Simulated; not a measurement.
Reaction (cleavage of the Ge–Sn bond): `[GeH3][SnH3]` + `C1=CN1` → `[GeH3][N]1C=C1` + `[SnH4]`

Computed with an electronic-structure code on PBE0-D4/def2-TZVP structures; ΔE is electronic, products minus reactants. CCSD(T)/CBS adds triple-zeta CCSD(T) − MP2 to the extrapolated MP2 energy (def2 sets, frozen cores). def2 core potentials past Kr. For Ge, Sn outer-core shells are correlated without core-valence functions, which leaves a few kJ/mol of doubt a bond. Scalar relativity is left out up to krypton.

```
         species  CCSD(T)/CBS(def2) energy (Eh)
  `[GeH3][SnH3]`                    -2293.72326
        `C1=CN1`                     -132.46664
`[GeH3][N]1C=C1`                    -2209.77329
        `[SnH4]`                     -216.39156
```

**Question.** Work out ΔE.

**Answer.** ΔE = (-2209.77329) + (-216.39156) − (-2293.72326) − (-132.46664) = 0.02505 Eh = +15.7 kcal/mol.

Largest T1 diagnostic among the species: 0.013.

Leaving LDA and LC-ωPBE aside and taking each functional with its dispersion term where it has one, the values, not all of them listed here, spread over 4.9 kcal/mol, from B97M-V to HSE06-D4. LDA lies −1.0 kcal/mol from PBE without D4. From r2SCAN to r2SCAN0 (25 % exact exchange), in def2-TZVPP and without D4, ΔE moves by +1.1 kcal/mol. The D4 term adds −0.8 kcal/mol with B3LYP and −0.4 kcal/mol with PBE0; it sums over pairs of atoms, weighted by their polarisabilities, and B3LYP, whose exchange is more repulsive, gets the larger term.

B3LYP here is the variant with VWN-RPA as its local correlation; programs differ in this.

Wall times of runs on species here (5 to 9 atoms): LC-wPBE/def2-TZVPP single point (3 runs), 0.85 to 2.9 s each; HSE06-D4/def2-TZVPP single point, 2.5 s; PBE0-D4/def2-TZVP relaxation (4 runs), 2.6 to 22 s each; PBE0-D4/def2-TZVP vibrational analysis (4 runs), 22 s to 2.4 min each. They ran on 2 threads of AMD EPYC 7R13 or Arm Neoverse V2 (where recorded). Some hosts were shared with other jobs. The program was a development build.
